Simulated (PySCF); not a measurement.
Computed vibrations of [CeN(CH3)2]−

[CeN(CH3)2]− (singlet). PySCF 2.14.0, RKS PBE0, Ce lcecp-2-SVP with ECP46, N def2-SVP, C def2-SVP, H def2-SVP; non-relativistic Hamiltonian with scalar-relativistic core potentials where named; density fitting; no spin-orbit coupling. Central differences of gradients.

```xyz
10

Ce    0.0552    0.0029    0.0000
N     1.8946   -0.0518    0.0000
C    -1.0731    2.3604    0.0000
H    -1.7486    2.4768   -0.8778
H    -1.7486    2.4768    0.8778
H    -0.4335    3.2644    0.0000
C    -1.1231   -2.3333    0.0000
H    -0.8344   -2.9558   -0.8742
H    -0.8344   -2.9558    0.8742
H    -2.2339   -2.3182    0.0000
```

Run from Python with OMP_NUM_THREADS=2. Where DIIS fails, smearing, a level shift and second-order steps follow.
It took 2.4 min on 2 threads of Arm Neoverse V2, on a shared host.

**Question.** What are the harmonic wavenumbers and infrared intensities?

**Answer.** Modes are labelled in Cs; negative numbers are unstable modes, those under 60 cm⁻¹ near the noise; a finer grid moves soft modes by up to 10 cm⁻¹.
| cm⁻¹ | km/mol | symmetry |
| --- | --- | --- |
| -138 | – | a'' |
| -50 | – | a'' |
| 13 | 0.7 | a'' |
| 84 | 1.9 | a' |
| 156 | 0.4 | a' |
| 286 | 86.5 | a'' |
| 309 | 93.0 | a' |
| 317 | 4.7 | a'' |
| 343 | 50.8 | a' |
| 465 | 56.1 | a' |
| 470 | 36.7 | a' |
| 936 | 217.5 | a' |
| 1106 | 3.8 | a' |
| 1109 | 2.0 | a' |
| 1415 | 0.1 | a' |
| 1421 | 0.8 | a'' |
| 1426 | 1.1 | a' |
| 1430 | 1.3 | a'' |
| 2947 | 62.7 | a' |
| 2960 | 56.0 | a' |
| 3011 | 89.9 | a'' |
| 3038 | 61.9 | a'' |
| 3043 | 68.4 | a' |
| 3070 | 51.5 | a' |

**Question.** Is this a minimum?

**Answer.** No: 2 unstable; the lowest moves the atoms so:
```
Ce   0.00  0.00 -0.09
N    0.00  0.00  0.36
C    0.00  0.00  0.26
H    0.20  0.03  0.11
H   -0.20 -0.03  0.11
H    0.00  0.00  0.43
C    0.00  0.00  0.30
H   -0.14  0.28  0.04
H    0.14 -0.28  0.04
H    0.00  0.00  0.46
```
